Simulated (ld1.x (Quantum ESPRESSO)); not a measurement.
# astatine TM: all-electron and pseudo phase curves

```json
{
  "Element": "astatine (At)",
  "Generator": "ld1.x (Quantum ESPRESSO) 7.5",
  "Type": "norm-conserving Troullier–Martins (Kleinman–Bylander form)",
  "Functional": "BLYP",
  "Relativity": "scalar-relativistic",
  "Frozen core": "[Xe] 4f14",
  "Valence charge": "17",
  "Reference configuration": "5d10 6s2 6p4 (charge +1)",
  "Partial waves": "6p (bound): rc 1.80 bohr; 5d (bound): rc 1.85 bohr; 6s (bound): rc 1.35 bohr",
  "Local potential": "the s channel",
  "Core correction": "a·sin(br)/r model core inside 1.10 bohr"
}
```

The phase is arctan(r·u′/u) with u = r·R(r), unwrapped; energies in Ry, scanned from -6 to 5 Ry. A pole is an energy at which the radial function vanishes at the test radius. The pseudo phase is shifted by a multiple of π to meet the all-electron one at the reference energy, and phase errors are pseudo minus all-electron; the curves can meet again beyond the range given. Levels narrower than the energy grid can be missing from the lists of poles.

| channel | radius (bohr) | reference energy (Ry) | poles, all-electron | poles, pseudo | unbroken range about the reference energy with phases within 0.05 rad | phase error 1 Ry above the reference energy (rad) |
| --- | --- | --- | --- | --- | --- | --- |
| s | 1.99 | -2.04 | 1.45 | -0.08, 3.24 | below -0.6 | -0.024 |
| p | 1.99 | -1.05 | 4.47 | 4.03 | the whole range | -0.012 |
| d | 1.99 | -3.55 | -3.12 | -3.11 | below 0.6 | +0.004 |

Phases in the s channel:

```csv
E (Ry),all-electron,pseudo
-6.00,1.261,1.253
-5.74,1.245,1.236
-5.48,1.226,1.216
-5.22,1.204,1.194
-4.96,1.178,1.167
-4.70,1.147,1.134
-4.44,1.109,1.094
-4.18,1.060,1.044
-3.92,0.997,0.980
-3.66,0.914,0.894
-3.40,0.798,0.776
-3.14,0.632,0.609
-2.88,0.393,0.371
-2.62,0.067,0.052
-2.36,-0.307,-0.312
-2.10,-0.640,-0.640
-1.84,-0.887,-0.888
-1.58,-1.058,-1.064
-1.32,-1.177,-1.191
-1.06,-1.264,-1.287
-0.80,-1.329,-1.365
-0.54,-1.379,-1.433
-0.28,-1.420,-1.504
-0.02,-1.453,-1.598
0.24,-1.481,-1.814
0.50,-1.505,-3.343
0.76,-1.526,-4.330
1.02,-1.544,-4.486
1.28,-1.561,-4.553
1.54,-1.576,-4.594
1.80,-1.590,-4.623
2.06,-1.603,-4.645
2.32,-1.616,-4.664
2.58,-1.628,-4.680
2.84,-1.640,-4.694
3.10,-1.651,-4.706
3.36,-1.663,-4.718
3.62,-1.675,-4.728
3.88,-1.687,-4.738
4.14,-1.699,-4.747
4.40,-1.711,-4.757
4.66,-1.725,-4.765
4.92,-1.739,-4.774
```

The calculation behind this took 3.6 s (wall time) on one thread (processor not recorded).
